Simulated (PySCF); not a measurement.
Atomic charges by several schemes

Species: C4H13NOSi2.
Geometry (GFN2-xTB, Å), atoms numbered from 1 in this order:
```
atom  x, y, z in Å
C1     3.8334   -0.5537   -0.5275
N2     2.4059   -0.4825   -0.3422
Si3    1.5677    0.6645    0.5946
C4    -0.2578    0.2127    0.2456
O5    -0.5392   -0.5431   -0.6630
C6    -1.3342    0.7841    1.1128
C7    -2.6932    0.7137    0.4354
Si8   -2.9781   -0.9373   -0.4891
H9     4.3230   -0.0240    0.2861
H10    4.1476   -0.0988   -1.4722
H11    4.1687   -1.5928   -0.5188
H12    1.8900   -1.0002   -1.0399
H13    1.8686    0.4970    2.0204
H14    1.7538    2.0822    0.2428
H15   -1.0582    1.7970    1.4189
H16   -1.3287    0.1648    2.0171
H17   -3.4726    0.8682    1.1799
H18   -2.7735    1.5356   -0.2770
H19   -2.3757   -2.0665    0.2180
H20   -4.4387   -1.1495   -0.3664
H21   -2.7177   -0.8546   -1.9214
```

Density: PBE0/pcSseg-1 (PySCF); schemes: Mulliken, IAO, Hirshfeld and ESP-fitted. Isolated species at its GFN2-xTB geometry (one conformer only).

Q: Tabulate the Mulliken, IAO, Hirshfeld and ESP-fitted charges.

A: In e:

```csv
atom,environment,Mulliken,IAO,Hirshfeld,ESP-fitted
C1,N-methyl carbon,-0.073,-0.294,-0.065,-0.127
N2,silicon-bound nitrogen,-0.696,-0.677,-0.244,-0.554
Si3,SiH2 silicon,+0.744,+0.847,+0.357,+0.393
C4,carbonyl carbon,+0.027,+0.147,+0.101,+0.312
O5,carbonyl oxygen,-0.400,-0.377,-0.147,-0.418
C6,sp3 carbon next to a carbonyl,-0.239,-0.301,-0.078,-0.007
C7,sp3 carbon bound to silicon,-0.517,-0.540,-0.159,-0.085
Si8,SiH3 silicon,+0.542,+0.616,+0.269,+0.411
H9,methyl hydrogen,+0.105,+0.139,+0.046,+0.117
H10,methyl hydrogen,+0.108,+0.130,+0.037,+0.076
H11,methyl hydrogen,+0.115,+0.143,+0.044,+0.074
H12,N–H hydrogen,+0.212,+0.270,+0.110,+0.321
H13,Si–H hydrogen,-0.102,-0.144,-0.083,-0.107
H14,Si–H hydrogen,-0.106,-0.155,-0.086,-0.094
H15,methylene hydrogen,+0.142,+0.147,+0.049,+0.001
H16,methylene hydrogen,+0.163,+0.167,+0.058,+0.042
H17,methylene hydrogen,+0.146,+0.153,+0.042,+0.021
H18,methylene hydrogen,+0.146,+0.148,+0.039,+0.031
H19,Si–H hydrogen,-0.098,-0.129,-0.090,-0.109
H20,Si–H hydrogen,-0.133,-0.166,-0.113,-0.197
H21,Si–H hydrogen,-0.086,-0.121,-0.088,-0.101
```

Mean size of the charges over all atoms: IAO 0.277 e, Mulliken 0.233 e, ESP-fitted 0.171 e, Hirshfeld 0.110 e. Each set sums to the total charge, 0, to within 0.001 e. The ESP scheme is a least-squares fit of atom-centred charges to the potential on four shells outside the van der Waals surface, with the total charge fixed.

Lowest charge. All schemes agree: Mulliken N2 (-0.696); IAO N2 (-0.677); Hirshfeld N2 (-0.244); ESP-fitted N2 (-0.554).

Highest charge. The schemes don't all agree: Mulliken Si3 (+0.744); IAO Si3 (+0.847); Hirshfeld Si3 (+0.357); ESP-fitted Si8 (+0.411).

Q: Sum the charges by element, for elements with more than one atom.

A: 
| element | atoms | Mulliken | IAO | Hirshfeld | ESP-fitted |
| --- | --- | --- | --- | --- | --- |
| C | 4 | -0.803 | -0.988 | -0.200 | +0.093 |
| Si | 2 | +1.286 | +1.463 | +0.626 | +0.804 |
| H | 13 | +0.613 | +0.580 | -0.035 | +0.076 |

Q: How many electrons does the ESP-fitted scheme count on C7?

A: Z − q = 6 − (-0.085) ≈ 6.084.

Q: How closely do the schemes follow one another over all atoms?

A: Correlation coefficient and root-mean-square difference: Mulliken with IAO 0.98, 0.068 e; IAO with Hirshfeld 0.98, 0.214 e; Mulliken with Hirshfeld 0.96, 0.185 e; Hirshfeld with ESP-fitted 0.91, 0.122 e; IAO with ESP-fitted 0.87, 0.182 e; Mulliken with ESP-fitted 0.86, 0.165 e.

The PBE0/pcSseg-1 NMR shielding run behind this (21 atoms in its input) took 2.7 min of wall time on one thread of Intel Xeon at 2.5 GHz, with a peak memory of 0.96 GiB. The host was shared with other jobs.
